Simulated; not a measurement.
Consider the ligand exchange at the Si–C bond: `CC(N)[SiH2]N` + NH₃ → `N[SiH2]N` + `CCN`.

Gas-phase electronic energies from the program, PBE0-D4/def2-TZVP geometries. CCSD(T)/CBS is the MP2 limit (def2-TZVPP, def2-QZVPP) plus CCSD(T) − MP2 in def2-TZVPP, frozen cores. This one scheme is used for every species. Functionals use def2-TZVPP. B3LYP here is the variant with VWN-RPA as its local correlation; programs differ in this. One conformer a species, not always the lowest.

`CC(N)[SiH2]N`:

Cartesian coordinates in Å:
```
C 1.426 -0.716 1.074
C 0.598 0.288 0.291
N 1.049 0.331 -1.101
Si -1.218 -0.219 0.228
N -2.018 0.625 -1.048
H 1.363 -1.708 0.620
H 2.482 -0.424 1.094
H 1.088 -0.789 2.111
H 0.675 1.267 0.795
H 2.044 0.526 -1.151
H 0.570 1.071 -1.599
H -1.918 0.155 1.490
H -1.263 -1.703 0.066
H -2.928 1.020 -0.878
H -1.952 0.275 -1.991
```

NH₃:

Cartesian coordinates in Å:
```
N -0.215 -0.036 -0.179
H -0.537 0.122 0.768
H 0.393 -0.845 -0.155
H 0.359 0.759 -0.434
```

`N[SiH2]N`:

```xyz
9

N     0.629   -0.540    1.201
Si   -0.545   -0.063    0.052
N     0.258    0.641   -1.285
H     1.364   -1.186    0.967
H     0.406   -0.558    2.182
H    -1.461    0.817    0.835
H    -1.369   -1.143   -0.567
H    -0.142    0.589   -2.207
H     0.859    1.441   -1.178
```

`CCN`:

Z-matrix (Å, degrees):
```
C
C 1 1.521
H 1 1.094 2 110.9
H 1 1.094 2 111.5 3 120.1
H 1 1.094 2 110.9 3 -119.7
N 2 1.454 1 115.8 3 59.8
H 2 1.095 1 109.6 3 -178.0
H 2 1.095 1 109.6 3 -62.3
H 6 1.013 2 110.3 1 -58.7
H 6 1.013 2 110.3 1 58.7
```

```csv
level,ΔE (kcal/mol)
B3LYP-D4,-17.5
ωB97X-V,-17.4
SCS-MP2/def2-TZVPP,-18.1
HF/CBS(def2),-23.1
```

**Question.** What does CCSD(T)/CBS give? (Best estimate.)

**Answer.** Computed: -17.2 kcal/mol. The listed levels differ from it by -0.3, -0.2, -0.9, -5.9 kcal/mol.

Largest T1 diagnostic among the species: 0.010.

From PBE to PBE0 (25 % exact exchange), in def2-TZVPP and without D4, ΔE moves by −0.8 kcal/mol. In def2-TZVPP, CCSD(T) changes the Hartree–Fock value by +5.7 kcal/mol (the triples alone add +0.9 kcal/mol) and MP2 changes it by +5.7 kcal/mol. The D4 term adds +2.3 kcal/mol with B3LYP and +1.3 kcal/mol with PBE0; it sums over pairs of atoms, weighted by their polarisabilities, and B3LYP, whose exchange is more repulsive, gets the larger term.

CCSD(T)/CBS has its own doubt, a few kJ/mol and more with outer-core shells, so smaller differences from it don't rank the levels.

Wall-clock times of runs on species here (4 to 15 atoms): PBE0-D4/def2-TZVPP single point (4 runs), 0.46 to 3.2 s each on 2 to 4 threads; B3LYP-D4/def2-TZVPP single point (4 runs), 0.83 to 5.5 s each on 2 to 4 threads; CCSD(T)/def2-QZVPP single point (2 runs), 10 to 12 s each on 2 threads, plus one NVIDIA H100 GPU for one of the runs; CCSD(T)/def2-TZVPP single point (4 runs), 1.6 s to 12 min each on 2 to 4 threads, plus one NVIDIA H100 GPU for one of the runs; MP2/def2-QZVPP single point (2 runs), 8.5 to 31 s each on 2 to 4 threads; PBE0-D4/def2-TZVP vibrational analysis (3 runs), 7.5 to 53 s each on 2 threads. They ran on AMD EPYC 7R13 or Arm Neoverse V2 (where recorded). Some hosts and some GPUs were shared, so the times are rough. The program was a development build.
